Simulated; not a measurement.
Species: Po2+. Configuration: [Xe] 4f14 5d8 6s2 6p2 7s2 (not the ground configuration).

All-electron calculation, scalar-relativistic Kohn-Sham, PBE, spin-polarised, spherical densities, point nucleus; open shells are filled with parallel spins first (spin-orbit coupling, left out, can overturn this in heavy ions). Program: a radial shooting solver on a logarithmic mesh with Libxc functionals.

Energy parts (eV):
total: -603774.96
kinetic: 687703.20
electron-nucleus: -1508320.58
Hartree: 227759.13
exchange-correlation: -10916.71

Orbitals (lengths in bohr, moments of r in powers of bohr; r(max) is where P^2 peaks):
orbital,occ.,eigenvalue (eV),<1/r>,<r^4>,<r^2>,r(max)
1s up,1,-93331.60,105.4,3.128e-07,0.0003351,0.009470
1s down,1,-93331.54,105.4,3.128e-07,0.0003351,0.009470
2s up,1,-16878.42,24.76,0.00004470,0.005069,0.05522
2s down,1,-16878.12,24.76,0.00004470,0.005069,0.05522
2p up,3,-14398.61,21.54,0.00003776,0.004359,0.04622
2p down,3,-14398.35,21.54,0.00003776,0.004359,0.04622
3s up,1,-4127.302,9.170,0.001596,0.03255,0.1558
3s down,1,-4127.158,9.170,0.001596,0.03255,0.1558
3p up,3,-3421.586,8.241,0.001804,0.03395,0.1565
3p down,3,-3421.426,8.241,0.001804,0.03395,0.1565
3d up,5,-2725.211,7.719,0.001385,0.02814,0.1275
3d down,5,-2724.974,7.719,0.001385,0.02814,0.1275
4s up,1,-991.0416,3.961,0.03426,0.1544,0.3494
4s down,1,-990.7285,3.961,0.03425,0.1544,0.3494
4p up,3,-759.8995,3.546,0.04630,0.1775,0.3696
4p down,3,-759.6008,3.546,0.04626,0.1774,0.3696
4d up,5,-499.5332,3.194,0.06119,0.1978,0.3748
4d down,5,-499.1866,3.194,0.06105,0.1976,0.3748
4f up,7,-213.6951,2.816,0.09060,0.2184,0.3345
4f down,7,-213.2775,2.818,0.08984,0.2178,0.3345
5s up,1,-211.6525,1.702,0.7454,0.7247,0.7517
5s down,1,-210.0284,1.706,0.7407,0.7224,0.7506
5p up,3,-145.1757,1.470,1.260,0.9314,0.8361
5p down,3,-143.3118,1.474,1.251,0.9282,0.8349
5d up,5,-70.1571,1.165,3.225,1.438,0.9814
5d down,3,-68.0547,1.168,3.194,1.431,0.9798
6s up,1,-46.1105,0.7112,19.59,3.710,1.677
6s down,1,-43.7973,0.7100,20.14,3.743,1.673
6p up,2,-30.5172,0.5827,42.46,5.408,1.988
6p down,0,-28.3943,0.5728,47.00,5.636,1.998
6d up,0,-14.6303,0.3994,194.1,11.38,2.788
6d down,0,-13.5739,0.3722,243.6,12.77,2.983
7s up,1,-14.5485,0.3208,416.9,17.40,3.748
7s down,1,-14.2085,0.3106,451.9,18.18,3.835
7p up,0,-10.4906,0.2670,882.4,25.28,4.512
7p down,0,-10.2999,0.2655,934.3,25.97,4.573

The highest occupied level is 7s down at -14.209 eV. The configuration is held as typed, so some empty levels lie below it. Spin moment in Bohr magnetons: 4. The density falls to 0.001 e/bohr^3 at r = 5.24 bohr.

Cost: the calculation behind this needed 0.4 s on one thread (processor not recorded).
